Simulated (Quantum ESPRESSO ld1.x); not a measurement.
The numbers below are computed, except where a source is named.
All-electron atom: Md37+ in [Kr] 4d10 4f14 5s2 5p2 (the NIST ground configuration). Level of theory: Dirac Kohn-Sham, relativistic LDA (MacDonald-Vosko exchange, VWN5 correlation), spin-unpolarised, spherical densities, point nucleus; open shells fill j = l - 1/2 first (ld1.x of Quantum ESPRESSO 7.5).

Normalised radial functions P(r) = r R(r) (large component), r in bohr:

```
   r/bohr * 4f7/2 (the largest magnitude, 1.96, reaches the edge; | marks zero)
 0.001406 *
 0.001816 *
 0.002365 *
 0.003055 *
 0.003977 *
 0.005138 *
  0.00669 *
 0.008642 *
  0.01125 *
  0.01454 *
  0.01893 *
  0.02445 *
  0.03184 |*
  0.04113 | *
  0.05355 |    *
  0.06917 |        *
  0.09007 |                *
   0.1164 |                           *
   0.1503 |                                        *
   0.1957 |                                                   *
   0.2528 |                                                      *
   0.3292 |                                               *
   0.4252 |                                *
   0.5537 |               *
   0.7153 |     *
   0.9314 |*
    1.203 *
    1.567 *
```

4f7/2: eigenvalue -1742.9 eV, 0 radial nodes, <r> = 0.292 bohr, 90 % of the charge inside 0.443 bohr.

The run behind this took 0.82 s (wall time) on one thread of Intel Xeon at 2.6 GHz. The host was shared with other jobs, which can slow a run.
